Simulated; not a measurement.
Consider the ligand exchange at a Ge–C bond: `CS[CH2][GeH3]` + `O=CO` → `O=C[O][GeH3]` + `CSC`.

Program: an electronic-structure code. Geometries: PBE0-D4/def2-TZVP. ΔE: electronic, gas phase. CCSD(T)/CBS is the MP2 limit (def2-TZVPP, def2-QZVPP) plus CCSD(T) − MP2 in def2-TZVPP, frozen cores. This one scheme is used for every species. DFT in def2-TZVPP. B3LYP here is the variant with VWN-RPA as its local correlation; programs differ in this. For Ge outer-core shells are correlated without core-valence functions, which leaves a few kJ/mol of doubt a bond. Scalar relativity is left out up to krypton. Each species was taken in one conformer, which may not be the lowest.

`CS[CH2][GeH3]`:

Z-matrix (Å, degrees):
```
C
S 1 1.795
H 1 1.092 2 111.0
H 1 1.090 2 106.7 3 118.3
H 1 1.091 2 111.8 3 -123.0
C 2 1.802 1 100.4 3 61.7
Ge 6 1.967 2 113.7 1 76.0
H 6 1.092 2 106.0 1 -165.5
H 6 1.093 2 110.1 1 -50.0
H 7 1.536 6 108.8 2 64.9
H 7 1.542 6 110.4 2 -174.9
H 7 1.538 6 110.5 2 -54.9
```

`O=CO`:

Cartesian coordinates in Å:
```
O 0.697 0.698 0.900
C -0.102 0.400 0.065
O -0.209 -0.805 -0.502
H -0.861 1.076 -0.354
H 0.474 -1.369 -0.109
```

`O=C[O][GeH3]`:

Cartesian coordinates in Å:
```
O 0.643 -0.591 1.598
C 0.282 0.533 1.369
O -0.181 0.950 0.209
Ge -0.238 -0.361 -1.080
H 0.301 1.344 2.114
H -1.188 -1.463 -0.612
H 1.187 -0.849 -1.341
H -0.806 0.437 -2.257
```

`CSC`:

Z-matrix (Å, degrees):
```
C
S 1 1.795
H 1 1.090 2 107.2
H 1 1.092 2 111.2 3 118.7
H 1 1.092 2 111.2 3 -118.7
C 2 1.795 1 99.4 3 -180.0
H 6 1.092 2 111.2 1 61.3
H 6 1.090 2 107.2 1 -180.0
H 6 1.092 2 111.2 1 -61.3
```

```json
{"level": "PBE-D4", "ΔE (kJ/mol)": "-44.7"}
{"level": "r2SCAN-D4", "ΔE (kJ/mol)": "-53.5"}
{"level": "B3LYP-D4", "ΔE (kJ/mol)": "-53.5"}
{"level": "PBE", "ΔE (kJ/mol)": "-47.6"}
{"level": "B3LYP", "ΔE (kJ/mol)": "-58.2"}
{"level": "r2SCAN0", "ΔE (kJ/mol)": "-53.1"}
{"level": "SCS-MP2/def2-TZVPP", "ΔE (kJ/mol)": "-55.7"}
{"level": "HF/CBS(def2)", "ΔE (kJ/mol)": "-71.9"}
```

Task: What does CCSD(T)/CBS give? (Estimate.)

Result: Computed: -48.5 kJ/mol. The listed levels differ from it by 3.8, -5.0, -5.0, 0.9, -9.7, -4.6, -7.2, -23.4 kJ/mol.

Largest T1 diagnostic among the species: 0.016.

The D4 term adds +4.6 kJ/mol with B3LYP and +2.7 kJ/mol with PBE0; it sums over pairs of atoms, weighted by their polarisabilities, and B3LYP, whose exchange is more repulsive, gets the larger term. At CCSD(T), def2-SVP lies −4.6 kJ/mol from the extrapolated value and def2-TZVPP −2.8 kJ/mol.

CCSD(T)/CBS has its own doubt, a few kJ/mol and more with outer-core shells, so smaller differences from it don't rank the levels.

Wall-clock times of runs on species here (5 to 12 atoms): PBE-D4/def2-TZVPP single point (4 runs), 1.4 to 2.8 s each on 2 to 4 threads; B3LYP-D4/def2-TZVPP single point (4 runs), 2 to 6 s each on 2 to 4 threads; r2SCAN-D4/def2-TZVPP single point (4 runs), 2.3 to 5.5 s each on 2 to 4 threads; PBE0-D4/def2-TZVP relaxation (4 runs), 11 to 38 s each on 2 to 4 threads; CCSD(T)/def2-TZVPP single point (4 runs), 11 s to 3.8 min each on 2 to 4 threads; CCSD(T)/def2-QZVPP single point, 8 min on 2 threads. They ran on various AMD EPYC, Arm Neoverse and Intel Xeon processors (where recorded). Some hosts were shared, so the times are rough. The program was a development build.
